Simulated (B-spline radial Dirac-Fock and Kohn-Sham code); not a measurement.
**Form factor and incoherent scattering function of Am²¹⁺**

System: the Am²¹⁺ ion, configuration [Xe] 4f14 5d6.

Input of the calculation (task.json; shells as n, l, electrons):

```json
{"items": [{
  "Z": 95,
  "q": 21,
  "cfg": [[1, 0, 2], [2, 0, 2], [2, 1, 6], [3, 0, 2], [3, 1, 6], [3, 2, 10], [4, 0, 2], [4, 1, 6], [4, 2, 10], [4, 3, 14], [5, 0, 2], [5, 1, 6], [5, 2, 6]],
  "A": 243,
  "rrms": 5.9048,
  "do": ["scatter"],
  "s": [0.0, 0.05, 0.06, 0.07, 0.08, 0.1, 0.12, 0.15, 0.18, 0.22, 0.26, 0.32, 0.39, 0.47, 0.57, 0.68, 0.83, 1.0, 1.22, 1.47, 1.78, 2.16, 2.62],
  "pz": [0, 0.1, 0.2, 0.3, 0.4, 0.5, 0.6, 0.8, 1.0, 1.2, 1.4, 1.6, 1.8, 2.0, 2.5, 3.0, 4.0, 5.0, 7.0, 10.0, 15.0, 20.0, 30.0, 40.0, 60.0, 100.0],
  "hv_scatter": [1000, 5000, 8047.8, 17479.3, 30000, 50000, 200000, 500000]
}]}
```

Run with: `python xray_run.py task.json out`

The computed values come from an atomic code on a B-spline grid: configuration-average Dirac-Fock orbitals. f₀ is the Fourier transform of the spherical electron density, S the Waller-Hartree incoherent function, and s = sin θ/λ. The electron scattering factor follows from the Mott-Bethe formula f_e = 0.023934 Å⁻¹·(Z − f₀)/s².

| s (Å⁻¹) | f₀ | S | f_e (Å) |
| --- | --- | --- | --- |
| 0 | 74.000 | 0.000 | – |
| 0.05 | 73.779 | 0.184 | 203.159 |
| 0.06 | 73.683 | 0.264 | 141.725 |
| 0.07 | 73.569 | 0.358 | 104.681 |
| 0.08 | 73.438 | 0.466 | 80.636 |
| 0.1 | 73.125 | 0.722 | 52.355 |
| 0.12 | 72.747 | 1.029 | 36.986 |
| 0.15 | 72.061 | 1.578 | 24.401 |
| 0.18 | 71.241 | 2.222 | 17.551 |
| 0.22 | 69.956 | 3.204 | 12.384 |
| 0.26 | 68.478 | 4.297 | 9.390 |
| 0.32 | 65.965 | 6.076 | 6.786 |
| 0.39 | 62.709 | 8.253 | 5.081 |
| 0.47 | 58.766 | 10.755 | 3.926 |
| 0.57 | 53.816 | 13.802 | 3.034 |
| 0.68 | 48.685 | 17.014 | 2.397 |
| 0.83 | 42.582 | 21.148 | 1.821 |
| 1 | 36.968 | 25.395 | 1.389 |
| 1.22 | 31.263 | 30.040 | 1.025 |
| 1.47 | 26.132 | 34.345 | 0.763 |
| 1.78 | 21.208 | 38.879 | 0.557 |
| 2.16 | 17.123 | 43.751 | 0.399 |
| 2.62 | 14.278 | 48.831 | 0.281 |

f₀ starts at the number of electrons, 74, and has fallen to half at s ≈ 1.00 Å⁻¹. The sum of ⟨r²⟩ over the electrons is 12.02 bohr². For an ion f_e diverges as s goes to zero, because of the net charge.
